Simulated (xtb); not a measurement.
xtb input (GFN2-xTB):

```bash
xtb mol.xyz --gfn 2 --sp --chrg 1 --uhf 2
```
mol.xyz:
```
5

B      0.75463725     0.20854978     0.04226581
N     -0.50761348    -0.14028287    -0.02843047
H      1.87925560     0.51934666     0.10525356
H     -1.28046013     0.52232676     0.05508646
H     -0.81868737    -1.10244223    -0.17265575
```

Output:

```
-----------------------------------------------------------
     |                   =====================                   |
     |                           x T B                           |
     |                   =====================                   |
     |                         S. Grimme                         |
     |          Mulliken Center for Theoretical Chemistry        |
     |                    University of Bonn                     |
      -----------------------------------------------------------

   xtb is free software: you can redistribute it and/or modify it under
   the terms of the GNU Lesser General Public License as published by
   the Free Software Foundation, either version 3 of the License, or
   (at your option) any later version.

   xtb is distributed in the hope that it will be useful,
   but WITHOUT ANY WARRANTY; without even the implied warranty of
   MERCHANTABILITY or FITNESS FOR A PARTICULAR PURPOSE.  See the
   GNU Lesser General Public License for more details.

   Cite this work as:
   * C. Bannwarth, E. Caldeweyher, S. Ehlert, A. Hansen, P. Pracht,
     J. Seibert, S. Spicher, S. Grimme, WIREs Comput. Mol. Sci., 2020, 11,
     e01493. DOI: 10.1002/wcms.1493

   for GFN2-xTB:
   * C. Bannwarth, S. Ehlert and S. Grimme., J. Chem. Theory Comput., 2019,
     15, 1652-1671. DOI: 10.1021/acs.jctc.8b01176
   for GFN1-xTB:
   * S. Grimme, C. Bannwarth, P. Shushkov, J. Chem. Theory Comput., 2017,
     13, 1989-2009. DOI: 10.1021/acs.jctc.7b00118
   for GFN0-xTB:
   * P. Pracht, E. Caldeweyher, S. Ehlert, S. Grimme, ChemRxiv, 2019, preprint.
     DOI: 10.26434/chemrxiv.8326202.v1
   for GFN-FF:
   * S. Spicher and S. Grimme, Angew. Chem. Int. Ed., 2020, 59, 15665-15673.
     DOI: 10.1002/anie.202004239

   for ALPB and GBSA implicit solvation:
   * S. Ehlert, M. Stahn, S. Spicher, S. Grimme, J. Chem. Theory Comput.,
     2021, 17, 4250-4261. DOI: 10.1021/acs.jctc.1c00471

   for ddCOSMO and CPCM-X implicit solvation:
   * M. Stahn, S. Ehlert, S. Grimme, J. Phys. Chem. A,
     2023, XX, XXXX-XXXX. DOI: 10.1021/acs.jpca.3c04382

   for DFT-D4:
   * E. Caldeweyher, C. Bannwarth and S. Grimme, J. Chem. Phys., 2017,
     147, 034112. DOI: 10.1063/1.4993215
   * E. Caldeweyher, S. Ehlert, A. Hansen, H. Neugebauer, S. Spicher,
     C. Bannwarth and S. Grimme, J. Chem. Phys., 2019, 150, 154122.
     DOI: 10.1063/1.5090222
   * E. Caldeweyher, J.-M. Mewes, S. Ehlert and S. Grimme, Phys. Chem. Chem. Phys.
     2020, 22, 8499-8512. DOI: 10.1039/D0CP00502A

   for sTDA-xTB:
   * S. Grimme and C. Bannwarth, J. Chem. Phys., 2016, 145, 054103.
     DOI: 10.1063/1.4959605

   in the mass-spec context:
   * V. Asgeirsson, C. Bauer and S. Grimme, Chem. Sci., 2017, 8, 4879.
[...]
         7                         -0.4670924             -12.7102 (LUMO)
         8                         -0.2404419              -6.5428
         9                         -0.0366274              -0.9967
        10                         -0.0233573              -0.6356
        11                          0.5885118              16.0142
      -------------------------------------------------------------
                  HL-Gap            0.0507192 Eh            1.3801 eV
             Fermi-level           -0.6146066 Eh          -16.7243 eV

 transition dipole moment (au) for excitation:           5           6
     X       Y       Z
  -0.1073   0.3776   0.0529  total (au/Debye):    0.396   1.007
 dE (eV)             :    5.943
 oscillator strength :  0.32297E-01

 SCC (total)                   0 d,  0 h,  0 min,  0.004 sec
 SCC setup                      ...        0 min,  0.000 sec (  3.387%)
 Dispersion                     ...        0 min,  0.000 sec (  1.157%)
 classical contributions        ...        0 min,  0.000 sec (  0.719%)
 integral evaluation            ...        0 min,  0.000 sec (  6.867%)
 iterations                     ...        0 min,  0.002 sec ( 67.254%)
 molecular gradient             ...        0 min,  0.000 sec ( 10.946%)
 printout                       ...        0 min,  0.000 sec (  9.299%)

         :::::::::::::::::::::::::::::::::::::::::::::::::::::
         ::                     SUMMARY                     ::
         :::::::::::::::::::::::::::::::::::::::::::::::::::::
         :: total energy              -5.004472483466 Eh    ::
         :: gradient norm              0.087149199870 Eh/a0 ::
         :: HOMO-LUMO gap              1.380139758125 eV    ::
         ::.................................................::
         :: SCC energy                -5.090867188418 Eh    ::
         :: -> isotropic ES            0.135504824630 Eh    ::
         :: -> anisotropic ES         -0.013610797399 Eh    ::
         :: -> anisotropic XC          0.008614758907 Eh    ::
         :: -> dispersion             -0.000676621802 Eh    ::
         :: repulsion energy           0.086394704951 Eh    ::
         :: add. restraining           0.000000000000 Eh    ::
         :: total charge               1.000000000000 e     ::
         :::::::::::::::::::::::::::::::::::::::::::::::::::::

           -------------------------------------------------
          |                Property Printout                |
           -------------------------------------------------

    * Orbital Energies and Occupations

         #    Occupation            Energy/Eh            Energy/eV
      -------------------------------------------------------------
         1        2.0000           -0.8824109             -24.0116
         2        2.0000           -0.7971732             -21.6922
         3        2.0000           -0.7951919             -21.6383
         4        1.6438           -0.7373236             -20.0636
         5        1.3562           -0.7361990             -20.0330
         6        1.0000           -0.5178116             -14.0904 (HOMO)
         7                         -0.4670924             -12.7102 (LUMO)
         8                         -0.2404419              -6.5428
         9                         -0.0366274              -0.9967
Note: The following floating-point exceptions are signalling: IEEE_DENORMAL
normal termination of xtb
        10                         -0.0233573              -0.6356
        11                          0.5885118              16.0142
      -------------------------------------------------------------
                  HL-Gap            0.0507192 Eh            1.3801 eV
             Fermi-level           -0.6146066 Eh          -16.7243 eV

     #   Z          covCN         q      C6AA      α(0)
     1   5 B        1.780     0.212    37.734    12.943
     2   7 N        2.560    -0.082    22.864     7.101
     3   1 H        0.939     0.302     0.701     1.309
     4   1 H        0.860     0.284     0.764     1.369
     5   1 H        0.860     0.284     0.764     1.369

 Mol. C6AA /au·bohr⁶  :        179.189761
 Mol. C8AA /au·bohr⁸  :       4840.274927
 Mol. α(0) /au        :         24.090804

Wiberg/Mayer (AO) data.
largest (>0.10) Wiberg bond orders for each atom

 ---------------------------------------------------------------------------
     #   Z sym  total        # sym  WBO       # sym  WBO       # sym  WBO
 ---------------------------------------------------------------------------
     1   5 B    2.144 --     2 N    1.472     3 H    0.585
     2   7 N    3.216 --     1 B    1.472     5 H    0.865     4 H    0.865
     3   1 H    0.604 --     1 B    0.585
     4   1 H    0.912 --     2 N    0.865
     5   1 H    0.912 --     2 N    0.865
 ---------------------------------------------------------------------------

Topologies differ in total number of bonds
Writing topology from bond orders to xtbtopo.mol

molecular dipole:
                 x           y           z       tot (Debye)
 q only:        0.329       0.091       0.018
   full:        0.443       0.122       0.025       1.170
molecular quadrupole (traceless):
                xx          xy          yy          xz          yz          zz
 q only:        5.573       2.083      -1.451       0.458       0.430      -4.121
  q+dip:        7.243       2.640      -1.673       0.589       0.621      -5.570
   full:        6.278       2.500      -2.117       0.530       0.344      -4.162

           -------------------------------------------------
          | TOTAL ENERGY               -5.004472483466 Eh   |
          | GRADIENT NORM               0.087149199870 Eh/α |
          | HOMO-LUMO GAP               1.380139758125 eV   |
           -------------------------------------------------

------------------------------------------------------------------------
------------------------------------------------------------------------
 total:
 SCF:
```
